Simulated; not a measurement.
The gradient vanishes at this geometry of Se2H2.

```xyz
4

Se     0.0789     0.4233    -1.1725
Se    -0.0789     0.4233     1.1725
H     -0.9541    -0.6207    -1.4101
H      0.9541    -0.6207     1.4101
```
Charge 0, spin multiplicity 1.

### Question
A frequency calculation with PBE-D3(BJ)/def2-TZVP, restricted follows. What does it show?

### Answer
Minimum. Modes (cm⁻¹): 283, 366, 712, 712, 2302, 2304. The finite-difference Hessian keeps the D3 coordination weights fixed.
